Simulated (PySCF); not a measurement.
Ground-state electric properties of a mixed set of molecules.

All values: CAM-B3LYP/def2-SVPD (PySCF) at GFN2-xTB geometries, gas phase, one conformer each. Core orbitals are frozen in the response; Δα² is half the sum of the squared differences of the principal polarisabilities.

Problem. Rank by HOMO energy, lowest first.
A. `C#CC[C@@H](C)CC#N`
B. `CN([SiH2]C#CC)C`
C. `C/C=C1/SC[SiH2]S1`
D. `S=[PH]1C=C1`
E. `C=C[C@@H](C#CC)N=C`
F. `CC(C)CCl`

Solution. F (-9.74 eV), A (-9.45 eV), E (-8.71 eV), D (-7.90 eV), B (-7.60 eV), C (-7.31 eV).

Problem. Rank by polarisability anisotropy Δα, highest first.
A. `[CH:1]#[C:2][Si@H:3]([SiH2:4][CH3:5])[CH:6]1[CH:7]=[CH:8]1` with C2–Si3–Si4–C5 -28°, C2–Si3–C6–C7 100°
B. `[CH:1]#[C:2][C@@H:3]1[C@H:4]([NH2:5])[C@@H:6]1[CH:7]=[CH2:8]` with C3–C4–N5–H -34° and 85°, C4–C6–C7–C8 -141°
C. `[CH3:1][CH:2]([CH3:3])[CH2:4][Cl:5]` with C1–C2–C4–Cl5 65°
D. `[CH:1]#[C:2][CH2:3][C@@H:4]([CH3:5])[CH2:6][C:7]#[N:8]` with C2–C3–C4–C5 175°, C3–C4–C6–C7 -63°
E. `[CH3:1]/[CH:2]=[C:3]1/[S:4][CH2:5][SiH2:6][S:7]1` with C2–C3–S4–C5 148°, C3–S4–C5–Si6 42°, S4–C5–Si6–S7 -34°, C5–Si6–S7–C3 13°
F. `S=[PH]1C=C1`

Solution. E (8.48 Å³), F (4.92 Å³), A (3.96 Å³), D (3.52 Å³), B (3.03 Å³), C (2.50 Å³).

Problem. Rank by mean static polarisability, lowest first.
A. `C/C=C1/SC[SiH2]S1`
B. `S=[PH]1C=C1`
C. `[SiH3]c1ccc([SiH3])cc1`
D. `C#C[C@@H]1[C@H](N)[C@@H]1C=C`
E. `C=C[C@@H](C#CC)N=C`
F. `CC(C)CCl`

Solution. F (9.49 Å³), B (9.97 Å³), D (12.72 Å³), E (13.17 Å³), A (16.82 Å³), C (18.34 Å³).

All values together:

```
                      SMILES   formula  μ (D)  HOMO (eV)  LUMO (eV)  α (Å³)  Δα (Å³)  electrons  α per electron (Å³)
    C#C[Si@H]([SiH2]C)C1C=C1  C6H10Si2   1.27      -8.16       0.37   17.59     3.96         74                0.238
             CC#C[SiH2]N(C)C  C5H11NSi   1.16      -7.60       1.13   14.07     6.63         62                0.227
           C/C=C1/SC[SiH2]S1  C4H8S2Si   1.40      -7.31       0.58   16.82     8.48         78                0.216
          C=C[C@@H](C#CC)N=C     C7H9N   2.20      -8.71       0.82   13.17     5.39         58                0.227
                 S=[PH]1C=C1    C2H3PS   4.29      -7.90      -0.06    9.97     4.92         46                0.217
                    CC(C)CCl    C4H9Cl   2.14      -9.74       1.20    9.49     2.50         50                0.190
           C#CC[C@@H](C)CC#N     C7H9N   3.89      -9.45       1.00   12.15     3.52         58                0.209
C#C[C@@H]1[C@H](N)[C@@H]1C=C     C7H9N   0.71      -7.89       0.91   12.72     3.03         58                0.219
      [SiH3]c1ccc([SiH3])cc1  C6H10Si2   0.02      -8.60       0.11   18.34    11.22         74                0.248
```

Conformers: `[CH:1]#[C:2][Si@H:3]([SiH2:4][CH3:5])[CH:6]1[CH:7]=[CH:8]1` with C2–Si3–Si4–C5 -28°, C2–Si3–C6–C7 100°; `[CH3:1][C:2]#[C:3][SiH2:4][N:5]([CH3:6])[CH3:7]` with C3–Si4–N5–C6 43°; `[CH3:1]/[CH:2]=[C:3]1/[S:4][CH2:5][SiH2:6][S:7]1` with C2–C3–S4–C5 148°, C3–S4–C5–Si6 42°, S4–C5–Si6–S7 -34°, C5–Si6–S7–C3 13°; `[CH2:1]=[CH:2][C@@H:3]([C:4]#[C:5][CH3:6])[N:7]=[CH2:8]` with C1–C2–C3–C4 14°, C2–C3–N7–C8 -126°; `[CH3:1][CH:2]([CH3:3])[CH2:4][Cl:5]` with C1–C2–C4–Cl5 65°; `[CH:1]#[C:2][CH2:3][C@@H:4]([CH3:5])[CH2:6][C:7]#[N:8]` with C2–C3–C4–C5 175°, C3–C4–C6–C7 -63°; `[CH:1]#[C:2][C@@H:3]1[C@H:4]([NH2:5])[C@@H:6]1[CH:7]=[CH2:8]` with C3–C4–N5–H -34° and 85°, C4–C6–C7–C8 -141°.

Problem. How closely does the mean polarisability follow the number of electrons in this set?

Solution. The correlation coefficient is 0.97; α per electron runs from 0.190 to 0.248 Å³.

Time and hardware: 9 timed runs behind this (TDDFT CAM-B3LYP/def2-SVPD; inputs of 7 to 18 atoms) needed 19 s to 2.5 min of wall time each (median 49 s), on one thread of various AMD EPYC, Arm Neoverse and Intel Xeon processors (where recorded). Some hosts were shared, so the times are rough.
